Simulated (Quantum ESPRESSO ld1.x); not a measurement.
The numbers below are computed, except where a source is named.
All-electron atom: Po+ in [Hg] 6p3. Code: ld1.x of Quantum ESPRESSO 7.5. Model: Dirac Kohn-Sham, BLYP, spin-unpolarised, spherical densities, point nucleus; open shells are shared between the two j in proportion to 2j + 1.

Spin-orbit splittings of the eigenvalues, e(l+1/2) - e(l-1/2), with zeta = 2 splitting/(2l+1) and mean radii in bohr:

shell  occ.  splitting (eV)  zeta (eV)  <r> j=l-1/2  <r> j=l+1/2
2p        6            2458       1638      0.05291      0.06208
3p        6           552.2      368.1       0.1587       0.1754
3d       10           116.6      46.63       0.1521       0.1571
4p        6           137.0      91.35       0.3704       0.4053
4d       10           25.55      10.22       0.4079       0.4190
4f       14           5.978      1.708       0.4262       0.4322
5p        6           27.22      18.14       0.8591       0.9469
5d       10           3.452      1.381        1.152        1.191
5f        0       0.0003525  0.0001007        12.13        12.14
6p        3               ?          ?        2.415        2.732

Estimate the 6p splitting.

Answer. 2.803 eV (zeta = 1.869 eV).

Cost: the run behind this needed 1.7 s (wall time) on one thread (processor not recorded).
